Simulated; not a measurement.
Species: Rf. Configuration: [Rn] 5f14 6d2 7s2 (the NIST ground configuration). Calculated with a radial shooting solver on a logarithmic mesh with Libxc functionals: Dirac Kohn-Sham, PBE, spin-unpolarised, spherical densities, point nucleus; open shells fill j = l - 1/2 first.

Normalised radial functions P(r) = r R(r) (large component), r in bohr:

```
   r/bohr * 6p1/2 (the largest magnitude, 1.05, reaches the edge; | marks zero)
 0.002817                             | *
 0.003879                             | *
 0.005342                             |  *
 0.007298                             |  *
  0.01005                             |   *
  0.01384                             |    *
  0.01906                             |    *
  0.02625                             |    *
  0.03614                             | *
  0.04978                          *  |
  0.06855                      *      |
   0.0944                       *     |
     0.13                             |*
    0.179                             |         *
   0.2465                             |      *
   0.3395                     *       |
   0.4676               *             |
   0.6439                             |*
   0.8867                             |                     *
    1.211                             |                          *
    1.668                             |                 *
    2.297                             |      *
    3.164                             | *
    4.357                             *
        6                             *
    8.263                             *
    11.38                             *
```

6p1/2: eigenvalue -48.884 eV, 4 radial nodes at r = 0.0418, 0.126, 0.289, 0.635 bohr, <r> = 1.26 bohr, 90 % of the charge inside 1.82 bohr.

Time and hardware: the run behind this took 0.34 s (wall time) on one thread (processor not recorded).
